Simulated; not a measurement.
C7H7, charge +1, singlet, at a GFN2-xTB geometry (a state made from the parent by changing its charge). Base run: CCSD(T)/6-31G.

Input for the program:
Input:
```yaml
crystal:
  periodic: [false, false, false]
  atoms:
    - {symbol: C, position_ang: [2.30568446, -0.18865821, 0.13656519]}
    - {symbol: C, position_ang: [0.81824653, -0.06151433, 0.05191609]}
    - {symbol: C, position_ang: [0.21688631, 1.18866724, -0.00318613]}
    - {symbol: C, position_ang: [-1.18860959, 1.34119294, -0.08926102]}
    - {symbol: C, position_ang: [-1.73139022, 0.13989875, -0.10564639]}
    - {symbol: C, position_ang: [-1.38516625, -1.13397187, -0.06419041]}
    - {symbol: C, position_ang: [0.02335585, -1.20311481, 0.02106662]}
    - {symbol: H, position_ang: [2.69063443, -0.63797570, -0.77785743]}
    - {symbol: H, position_ang: [2.77990310, 0.77774649, 0.27219905]}
    - {symbol: H, position_ang: [2.58491984, -0.83776798, 0.96362105]}
    - {symbol: H, position_ang: [0.79345558, 2.10312363, 0.01662329]}
    - {symbol: H, position_ang: [-1.65430724, 2.30984961, -0.13117355]}
    - {symbol: H, position_ang: [-2.00156267, -2.01517283, -0.08769711]}
    - {symbol: H, position_ang: [0.45291422, -2.19480151, 0.06070089]}
basis:
  gaussian:
    orbitals: 6-31G
total_charge: 1
magnetization: {spin_polarized: false}
correlation: {method: ccsd_t}
```

Variants of this job, named by their change:

| change | ΔE vs base (mEh) | MP2 correlation (Eh) | CC correlation without the perturbative part (Eh) | basis functions | core-seconds (rough) |
|---|---|---|---|---|---|
| base | 0.000 | -0.59266 | -0.64411 | 77 | 10 |
| fitting = cc-pVTZ-JKFIT (mean field), cc-pVTZ-RIFIT (correlation) | 0.069 | -0.59264 | -0.64410 | 77 | 10 |
| method = rpa | ___ | - | - | 77 | 4 |
| accuracy = high | -0.030 | -0.59267 | -0.64411 | 77 | 30 |
| electrons = outside_noble_gas | 0.000 | -0.59266 | -0.64411 | 77 | 10 |
| reference functional = pbe0 | ___ | - | ___ | 77 | 10 |
| diis_vectors = 4 | -0.001 | -0.59266 | -0.64411 | 77 | 10 |
| method = bccd_t | -0.298 | -0.59266 | -0.64221 | 77 | 10 |
| electrons = all | ___ | ___ | ___ | 77 | 30 |
| method = bccd | 28.755 | -0.59266 | -0.64221 | 77 | 10 |

Q: Some entries are withheld; supply them.

A: 
- method = rpa, ΔE vs base (mEh): 30.460
- reference functional = pbe0, ΔE vs base (mEh): 2.415
- reference functional = pbe0, CC correlation without the perturbative part (Eh): -0.66343
- electrons = all, ΔE vs base (mEh): -9.143
- electrons = all, MP2 correlation (Eh): -0.60232
- electrons = all, CC correlation without the perturbative part (Eh): -0.65306
